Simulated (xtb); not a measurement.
Intended: equilibrium energy, harmonic frequency and thermochemistry of CdSe (SMILES [Se]=[Cd]), singlet, starting from a GFN2-xTB geometry (such geometries of metal compounds can be far from the true shape), atoms displaced at random by about 0.06 Å a coordinate, GFN2-xTB run with xtb.

The xtb input:
```
$ xtb mol.xyz --gfn 2 --chrg 0 --uhf 0 --hess --json

# file mol.xyz
2

Cd     0.00103576    -0.00099220    -0.97130887
Se    -0.09229264    -0.01153566     1.28480861
```

Output, abridged:

```
   ID    Z sym.   atoms
    1   48 Cd     1
    2   34 Se     2

           -------------------------------------------------
          |                Calculation Setup                |
           -------------------------------------------------

           -------------------------------------------------
          |                 G F N 2 - x T B                 |
           -------------------------------------------------

          ...................................................
          :                      SETUP                      :
          :.................................................:
          :  # basis functions                  14          :
          :  # atomic orbitals                  13          :
          :  # shells                            5          :
          :  # electrons                         8          :
          :  max. iterations                   250          :
          :  Hamiltonian                  GFN2-xTB          :
          :  restarted?                      false          :
          :  GBSA solvation                  false          :
          :  PC potential                    false          :
          :  electronic temp.          300.0000000     K    :
          :  accuracy                    1.0000000          :
          :  -> integral cutoff          0.2500000E+02      :
          :  -> integral neglect         0.1000000E-07      :
          :  -> SCF convergence          0.1000000E-05 Eh   :
          :  -> wf. convergence          0.1000000E-03 e    :
          :  Broyden damping             0.4000000          :
          :  net charge                          0          :
          :  unpaired electrons                  0          :
          ...................................................

 iter      E             dE          RMSdq      gap      omega  full diag
   1     -3.7177123 -0.371771E+01  0.332E+01    2.87       0.0  T
   2     -3.7503209 -0.326086E-01  0.300E+01    1.82       1.0  T
   3     -3.7632780 -0.129572E-01  0.101E+01    2.37       1.0  T
   4     -3.7816103 -0.183323E-01  0.327E+00    1.83       1.0  T
   5     -3.7717425  0.986779E-02  0.528E+00    2.20       1.0  T
   6     -3.7841212 -0.123787E-01  0.131E+00    1.99       1.0  T
   7     -3.7843123 -0.191130E-03  0.854E-01    1.98       1.0  T
   8     -3.7846343 -0.321995E-03  0.543E-02    1.95       1.3  T
   9     -3.7846342  0.150557E-06  0.165E-02    1.95       4.3  T
[...]
         :: total energy              -3.771504215052 Eh    ::
[...]
          :  imag. cutoff                  -20.0000000 cm⁻¹ :
          :.................................................:

    mode    ω/cm⁻¹     T·S(HO)/kcal·mol⁻¹    T·S(FR)/kcal·mol⁻¹   T·S(vib)
   ------------------------------------------------------------------------
   ------------------------------------------------------------------------

   temp. (K)  partition function   enthalpy   heat capacity  entropy
                                   cal/mol     cal/K/mol   cal/K/mol   J/K/mol
 298.15  VIB   1.25                  239.894      1.612      1.253
         ROT  0.291E+04              592.502      1.987     17.835
         INT  0.364E+04              832.396      3.600     19.089
         TR   0.256E+28             1481.254      4.968     41.634
         TOT                        2313.6497     8.5678    60.7225   254.0629

       T/K    H(0)-H(T)+PV         H(T)/Eh          T*S/Eh         G(T)/Eh
   ------------------------------------------------------------------------
    298.15    0.368704E-02    0.444214E-02    0.288512E-01   -0.244091E-01
   ------------------------------------------------------------------------

         :::::::::::::::::::::::::::::::::::::::::::::::::::::
         ::                  THERMODYNAMIC                  ::
         :::::::::::::::::::::::::::::::::::::::::::::::::::::
         :: total free energy          -3.795913287987 Eh   ::
         ::.................................................::
         :: total energy               -3.771504215052 Eh   ::
         :: zero point energy           0.000755103857 Eh   ::
         :: G(RRHO) w/o ZPVE           -0.025164176792 Eh   ::
         :: G(RRHO) contrib.           -0.024409072935 Eh   ::
         :::::::::::::::::::::::::::::::::::::::::::::::::::::

           -------------------------------------------------
          | TOTAL ENERGY               -3.771504215052 Eh   |
          | TOTAL ENTHALPY             -3.767062075787 Eh   |
          | TOTAL FREE ENERGY          -3.795913287987 Eh   |
          | GRADIENT NORM               0.024683608998 Eh/α |
          | HOMO-LUMO GAP               1.946650905166 eV   |
           -------------------------------------------------
########################################################################
[WARNING] Runtime exception occurred
-1- hessian_numhess: Hessian on incompletely optimized geometry!
########################################################################

normal termination of xtb
```

Q: Why isn't this the intended calculation, and what should change?

A: --hess was run on a geometry that wasn't optimised. The run ends without an error, but with the wrong result: -3.77150 Eh against -3.77238 Eh for the correct input (0.548 kcal/mol). Signs: gap 1.95 eV in place of 1.75 eV; gradient norm 0.025 Eh/bohr in place of 0.001 Eh/bohr. Mend: use --ohess.
```diff
-$ xtb mol.xyz --gfn 2 --chrg 0 --uhf 0 --hess --json
+$ xtb mol.xyz --gfn 2 --chrg 0 --uhf 0 --ohess --json
```
